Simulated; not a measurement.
Someone proposes this structure and relaxes it. Ge2H4Si2, drawn as [GeH][Si]1=[GeH][SiH2]1.

```xyz
8

Ge     2.9259     0.2690    -0.9325
Ge    -1.2461     1.3228     0.1328
Si    -1.1707    -0.9760    -0.0430
Si     0.6725     0.2121    -0.4001
H      3.6891    -0.1149     0.3851
H     -1.7135     2.5254     0.8069
H     -1.1701    -1.7734     1.1981
H     -1.9870    -1.4651    -1.1474
```
Charge 0, spin multiplicity 1.

The numbers are results of PBE0/def2-TZVP, restricted, not measurements.

After 30 energy evaluations the energy has fallen by 41.5 kcal/mol and it rearranges. Against the intended bonding: Newly counted as bonds: Ge1–Si3 (4.37 → 2.58 Å), Si4–H5 (3.13 → 1.67 Å). The end point (C1): minimum.

Final geometry:
```xyz
8

Ge     2.0396    -0.8719    -0.6292
Ge    -1.4350     1.5894    -0.1617
Si    -0.5143    -0.7898    -0.2409
Si     0.8803     1.1038    -0.6382
H      1.7438     0.4268     0.6204
H     -0.9629     1.5753     1.3614
H     -0.7180    -1.4505     1.0712
H     -1.0333    -1.5831    -1.3830
```

Bonds are judged by distance (1.2 times the sum of covalent radii, 1.32 for bridging hydrogen, 1.5 where pieces are held stiffly; atoms across a flat four-ring of two O, N, S or halogen bridges, and doubly bridged s-block atoms, are not joined).
